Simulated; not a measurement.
Values are calculated unless marked as measured or tabulated.
All-electron atom: Mn9+ in [Ne] 3s2 3p4. Level of theory: non-relativistic Kohn-Sham, r2SCAN, spin-polarised, spherical densities, point nucleus; open shells are filled with parallel spins first; meta-GGA in the generalised Kohn-Sham scheme (a radial shooting solver on a logarithmic mesh with Libxc functionals).

Unscreened Slater integrals over Kohn-Sham orbitals (eV). They are taken over the spin-up orbitals.

| integral | value |
|---|---|
| F0(3p,3p) | 31.495 |
| F2(3p,3p) | 16.082 |
| F0(3p,3s) | 31.560 |
| G1(3p,3s) | 21.025 |
| F0(3p,2p) | 42.064 |
| F2(3p,2p) | 9.3129 |
| G0(3p,2p) | 3.7298 |
| G2(3p,2p) | 3.9463 |
| F0(3s,3s) | 31.664 |
| F0(3s,2p) | 41.677 |
| G1(3s,2p) | 3.8100 |
| F0(2p,2p) | 100.70 |
| F2(2p,2p) | 47.521 |

Derived for the open shells (J is the average intra-shell exchange parameter used in DFT+U). 3p: J = F2/5 = 3.216 eV; in LS coupling 1D lies 6 F2/25 = 3.860 eV above 3P.

Run time: the calculation behind this needed 0.08 s of wall time on one thread (processor not recorded).
